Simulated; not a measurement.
`[CH3][GeH]([F])[SiH2]F` + `N=C=O` → `[CH3][GeH]([F])[N]=C=O` + `F[SiH3]`  (cleavage of the Ge–Si bond)

Program: an electronic-structure code. Geometries: PBE0-D4/def2-TZVP. ΔE: electronic, gas phase. CCSD(T)/CBS is the MP2 limit (def2-TZVPP, def2-QZVPP) plus CCSD(T) − MP2 in def2-TZVPP, frozen cores. This one scheme is used for every species. DFT in def2-TZVPP. For Ge outer-core shells are correlated without core-valence functions, which leaves a few kJ/mol of doubt a bond. Scalar relativity is left out up to krypton. Each species was taken in one conformer, which may not be the lowest.

CCSD(T)/CBS gives -0.64 eV.

Question: Another level gave -0.70 eV. Which?
A. PBE-D4/def2-TZVPP
B. r2SCAN/def2-TZVPP
C. HF/def2-TZVPP
D. CCSD(T)/def2-TZVPP

Answer: D. CCSD(T)/def2-TZVPP -0.70, r2SCAN -0.55, PBE-D4 -0.39, HF/def2-TZVPP -0.91 eV.

Largest T1 diagnostic among the species: 0.018.

From PBE to PBE0 (25 % exact exchange), in def2-TZVPP and without D4, ΔE moves by −0.11 eV. In def2-TZVPP, CCSD(T) changes the Hartree–Fock value by +0.21 eV (the triples alone add +0.02 eV) and MP2 changes it by +0.14 eV.

CCSD(T)/CBS has its own doubt, a few kJ/mol and more with outer-core shells, so smaller differences from it don't rank the levels.

Wall-clock times of runs on species here: PBE0-D4/def2-TZVP relaxation (4 runs), 2.8 s to 2.7 min each. They ran on 2 to 4 threads of AMD EPYC 7R13 or Arm Neoverse V2 (where recorded), plus one NVIDIA H100 GPU for one of the runs. Some shared hosts and GPUs; development build.
